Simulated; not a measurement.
The gradient vanishes at this geometry of H3Mn, reached from a start meant as MnH3.

```xyz
4

Mn    -0.2346    -0.3360    -0.0042
H      1.0815     0.7555     0.0072
H      0.3377     1.2746     0.0236
H     -1.1845    -1.6940    -0.0266
```
Charge 0, spin multiplicity 5.

**Question.** Is this stationary point a minimum or a saddle point for B3LYP (VWN5)/def2-TZVP, unrestricted? Give the evidence from the Hessian.

**Answer.** Minimum. Vibrational wavenumbers (cm⁻¹): 345, 413, 959, 1544, 1675, 2218. It is not the trigonal planar trihydride of the start: two H atoms have bonded to each other, giving a C2v complex HMn(H₂) with a stretched H–H bond. Of the multiplicities tried (1, 3 and 5; not 7), no other that converged ends lower. <S²> is 6.15 against 6.00 for a pure state.
